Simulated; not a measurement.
The same hydrolysis along the group Cl, Br, I.

Calculated with an electronic-structure code (gas phase, PBE0-D4/def2-TZVP geometries, no zero-point term in ΔE). CBS: MP2 limit from def2 TZ/QZ plus the TZ coupled-cluster correction, frozen cores. This one scheme is used for every species. Functionals use def2-TZVPP. def2 core potentials past Kr. For Br, I outer-core shells are correlated without core-valence functions, which leaves a few kJ/mol of doubt a bond. Scalar relativity is left out up to krypton. One conformer a species, not always the lowest.

```json
{"reaction": "`C=C[SiH2]Cl` + H₂O → `C=C[SiH2]O` + HCl", "RPA@PBE/def2-TZVPP (eV)": "0.04", "B2PLYP (eV)": "0.07", "CCSD(T)/CBS(def2) (eV)": "0.12"}
{"reaction": "`C=C[SiH2]Br` + H₂O → `C=C[SiH2]O` + HBr", "RPA@PBE/def2-TZVPP (eV)": "0.01", "B2PLYP (eV)": "0.03", "CCSD(T)/CBS(def2) (eV)": "0.12"}
{"reaction": "`C=C[SiH2]I` + H₂O → `C=C[SiH2]O` + HI", "RPA@PBE/def2-TZVPP (eV)": "-0.10", "B2PLYP (eV)": "-0.07", "CCSD(T)/CBS(def2) (eV)": "0.05"}
```

Largest T1 diagnostic: 0.011, for `C=C[SiH2]O`.

Wall times of runs on species here (2 to 10 atoms): PBE0-D4/def2-TZVPP single point (8 runs), 0.2 to 5.5 s each; PBE0-D4/def2-TZVP vibrational analysis (8 runs), 0.8 s to 4 min each. They ran on 2 to 4 threads of various AMD EPYC, Arm Neoverse and Intel Xeon processors (where recorded). Some hosts were shared, and the program was a development build.
